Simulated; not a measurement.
Calculated with an electronic-structure code (gas phase, PBE0-D4/def2-TZVP geometries, no zero-point term in ΔE). CBS: MP2 limit from def2 TZ/QZ plus the TZ coupled-cluster correction, frozen cores. This one scheme is used for every species. DFT in def2-TZVPP. HSE06 is defined as in plane-wave codes. Each species was taken in one conformer, which may not be the lowest.

Reaction (ligand exchange at the Al–C bond): `C=[CH][Al]([Cl])[Cl]` + H₂S → `[SH][Al]([Cl])[Cl]` + `C=C`

`C=[CH][Al]([Cl])[Cl]`:

```xyz
8

C     1.096   -0.125    0.944
C    -0.046    0.457    0.574
Al   -0.939   -0.064   -1.041
Cl   -2.727    0.815   -1.660
Cl   -0.116   -1.562   -2.243
H     1.623    0.152    1.855
H     1.562   -0.909    0.352
H    -0.453    1.235    1.218
```

H₂S:

Z-matrix (Å, degrees):
```
S
H 1 1.341
H 1 1.341 2 92.3
```

`[SH][Al]([Cl])[Cl]`:

Cartesian coordinates in Å:
```
S -0.887 1.168 -0.899
Al 0.383 -0.357 -0.054
Cl 1.767 -1.305 -1.278
Cl 0.238 -0.884 1.953
H -1.502 1.378 0.279
```

`C=C`:

```xyz
6

C    -0.301   -0.168    0.564
C     0.301    0.168   -0.564
H    -1.113    0.424    0.974
H    -0.009   -1.048    1.127
H     1.113   -0.424   -0.974
H     0.009    1.048   -1.127
```

| level | ΔE (kcal/mol) | difference from CCSD(T)/CBS |
| --- | --- | --- |
| LDA (SPW92) | -22.6 | 0.7 |
| PBE-D4 | -22.9 | 0.4 |
| r2SCAN-D4 | -23.8 | -0.5 |
| PBE0-D4 | -23.4 | -0.1 |
| HSE06-D4 | -23.4 | -0.1 |
| ωB97M-V | -22.7 | 0.6 |
| LC-ωPBE | -23.4 | -0.1 |
| RPA@PBE/def2-TZVPP | -21.4 | 1.9 |
| CCSD/def2-SVP | -22.6 | 0.7 |
| HF/CBS(def2) | -23.6 | -0.3 |
| CCSD(T)/CBS | -23.3 | 0 |

What do rigid-rotor, harmonic-oscillator terms from PBE0-D4/def2-TZVP frequencies (298.15 K, 1 bar) make of the CCSD(T)/CBS value? (An estimate is asked.)

Computed: ΔZPE = +2.2 kcal/mol, ΔH = -21.6 kcal/mol, ΔS = -5 J/(mol·K), ΔG = -21.3 kcal/mol.

Largest T1 diagnostic among the species: 0.011.

From BLYP to BHLYP (50 % exact exchange), in def2-TZVPP and without D4, ΔE moves by −0.8 kcal/mol. Leaving LDA and LC-ωPBE aside and taking each functional with its dispersion term where it has one, the values, not all of them listed here, spread over 1.8 kcal/mol, from r2SCAN0-D4 to BLYP-D4.

CCSD(T)/CBS has its own doubt, a few kJ/mol and more with outer-core shells, so smaller differences from it don't rank the levels.

Wall times of runs on species here (3 to 8 atoms): CCSD(T)/def2-SVP single point (4 runs), 0.15 to 6 s each on 2 to 4 threads; PBE-D4/def2-TZVPP single point (4 runs), 0.2 to 4.9 s each on 2 to 4 threads; r2SCAN-D4/def2-TZVPP single point (4 runs), 0.45 to 11 s each on 2 to 4 threads; B97M-V/def2-TZVPP single point (4 runs), 0.55 to 19 s each on 2 to 4 threads; HSE06-D4/def2-TZVPP single point, 7 s on 2 threads; PBE0-D4/def2-TZVP vibrational analysis (4 runs), 2.9 s to 4.3 min each on 2 to 4 threads. They ran on AMD EPYC 7R13 or Arm Neoverse V2 (where recorded). Some hosts were shared, and the program was a development build.
